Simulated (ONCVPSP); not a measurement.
**Which change was made? (No, ONCV)**

No (Z = 102), optimised norm-conserving Vanderbilt (ONCV), made with ONCVPSP 4.0.1 (PBE, scalar-relativistic). Core [Xe] 4f14 5d10 6s2, reference 5f14 6p6 7s2. Waves: 7s: rc 2.60 bohr, ncon 5, nbas 9, qcut 2.8 1/bohr, 1 projector; 6p: rc 2.40 bohr, ncon 4, nbas 8, qcut 5.8 1/bohr, 2 projectors, debl 2.3 Ha; d scattering state at 0.14 Ha: rc 1.95 bohr, ncon 3, nbas 7, qcut 4.4 1/bohr, 2 projectors, debl 1.6 Ha; 5f: rc 1.25 bohr, ncon 4, nbas 8, qcut 12.4 1/bohr, local. Local part: the f channel. Core correction: Teter function, fcfact 3.75, rcfact 1.2.

In the d channel the program set the typed energies aside and used 0.050, 1.650 Ha.

Cutoffs, loose and tight: the cutoffs (Ha) at which the residual kinetic energy of the hardest occupied pseudo-wave falls to 1 and 0.1 mHa per electron. They do not see the model core or the augmentation charge, which bear on the density cutoff. Test errors are all-electron minus pseudo excitation energies from the reference, over the configurations 5f14 6p6 7s1; 5f14 6p6 7s0; 5f13 6p6 7s0; 5f14 6p6 7s0 7p2; variants that change the core or the reference have their own tests.

The base gives: outcome: generated, projector energies reset by the program; cutoff, loose: 67 Ha; cutoff, tight: 75 Ha; bound ghosts: s, p; GHOST(+) flags above zero: d; largest test error (meV): +178.

(1) After one change the result is: outcome: failed: ERROR pspot: first pseudo wave function has node, program will stop. Which change was it?
A. f: qcut 14.6
B. f: qcut 7.3
C. f: qcut 10

## Answers

(1) B. The others give: f: qcut 10 → outcome: generated, projector energies reset by the program; cutoff, loose: 148 Ha; cutoff, tight: 178 Ha; bound ghosts: s; GHOST(+) flags above zero: p, d; largest test error (meV): +179 | f: qcut 14.6 → outcome: generated, projector energies reset by the program; cutoff, loose: 79 Ha; cutoff, tight: 89 Ha; bound ghosts: s, p; GHOST(+) flags above zero: d; largest test error (meV): +181.

Cost: 4 timed runs behind this (1 unconverged or failed) lasted 1.1 to 4.2 s of wall time each, on one thread (processor not recorded).
